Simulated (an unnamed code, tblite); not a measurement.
Cost and result up the ladder for Cu(NCMe)(NH2) (C2H5CuN2) (10 atoms). Charge 0, multiplicity 1. Geometry: PBE-D4/def2-SVP.

Cartesian coordinates in Å:
```
Cu 0.213 0.631 -1.611
N -0.024 0.072 0.093
C -0.170 -0.320 1.192
C -0.357 -0.809 2.545
H -0.617 0.023 3.232
H 0.571 -1.292 2.914
H -1.175 -1.558 2.577
N 0.433 1.290 -3.291
H 1.362 1.074 -3.685
H -0.235 0.889 -3.967
```

The unnamed code on 4 threads of Arm Neoverse V1 on a shared host; xTB runs through tblite. Times are rough, summed over both states, and most runs start from the orbitals of an earlier one. PBE0-D4/def2-TZVP serves as the yardstick here, not as an exact answer. The other state is a doublet.

The xTB rows come from tblite.

Raw xTB energies of ions are shifted by several eV.

| level | functions | wall time |
| --- | --- | --- |
| GFN2-xTB | 30 | – |
| GFN1-xTB | 35 | – |
| PBE-D4/def2-TZVP | 199 | 5.4 s |
| PBE0-D4/def2-TZVP | 199 | 9.4 s |
| r2SCAN-D4/def2-TZVP | 199 | 12 s |

Problem. Estimate what each level gives for the vertical IE (eV).

Solution. 
```csv
level,vertical IE (eV),difference from PBE0-D4/def2-TZVP (eV)
GFN2-xTB,11.78,4.84
GFN1-xTB,12.21,5.27
PBE-D4/def2-TZVP,7.11,0.17
PBE0-D4/def2-TZVP,6.94,0.00
r2SCAN-D4/def2-TZVP,6.96,0.02
```
